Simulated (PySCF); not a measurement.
Radial density of Po²⁺ (polonium, charge +2)

M06, [Xe] 4f14 5d10 6s1 6p3, high-spin 5S determinant (an excited configuration). All numbers are calculated (PySCF 2.14, scalar relativity by spin-free X2C-1e, in aug-cc-pVQZ-DK3 (10s9p7d4f2g, 118 functions)).

```csv
r (bohr),4πr²ρ (e/bohr),4πr²(ρα − ρβ)
0.0121,117.7,0.0142
0.0204,103.4,0.0283
0.0343,140.0,0.0575
0.0576,152.1,0.0108
0.0969,129.4,0.0567
0.163,135.0,0.0381
0.274,91.58,0.1952
0.461,72.00,0.0165
0.776,28.61,0.4519
1.30,12.08,0.5379
2.19,3.053,2.3036
3.69,0.4025,0.3992
6.21,0.003407,0.0034
```

Densities and radii are taken from the X2C orbitals without a picture-change correction, which distorts them close to the nucleus.

Spin-orbit coupling, which splits the p, d and f shells strongly at this Z, is absent. Spin-orbit coupling is strong in this species (close to jj coupling), so the high-spin LS determinant is a model state, not a physical level.
